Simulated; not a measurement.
Results of a calculation; reference values are marked as such.
Correlation energies from several functionals, in hartree. Species: As3+ [Ar] 3d10 4s2; K [Ar] 4s1; Fr76+ [Ne] 3s1. Level of theory: non-relativistic Kohn-Sham, r2SCAN, spin-polarised, spherical densities, point nucleus; meta-GGA in the generalised Kohn-Sham scheme (a radial shooting solver on a logarithmic mesh with Libxc functionals). Every spin shell is full or empty, so the densities are truly spherical. Functionals are evaluated on that one density, not self-consistently.

\begin{tabular}{lrrr}
functional & As3+ & K & Fr76+ \\ \hline
PW92 & -2.8172 & -1.4888 & -1.5568 \\
PZ & -2.8140 & -1.4862 & -1.5626 \\
Chachiyo & -2.7772 & -1.4627 & -1.5494 \\
PBE & -1.4778 & -0.73192 & -0.46812 \\
LYP & -1.4966 & -0.78069 & -0.56886 \\
P86 & -1.6825 & -0.83449 & -1.0383 \\
AM05 & -2.5996 & -1.3538 & -1.4112 \\
OP (B88) & -1.4462 & -0.75276 & -0.54420 \\
TPSS & -1.4820 & -0.73466 & -0.47039 \\
revTPSS & -1.5033 & -0.75194 & -0.47543 \\
B95 & -1.7984 & -0.85512 & -0.83910 \\
Tao-Mo & -1.4135 & -0.67620 & -0.43254 \\
\end{tabular}

Time and hardware: 3 timed runs behind this needed 0.14 to 0.25 s of wall time each, on one thread (processor not recorded).
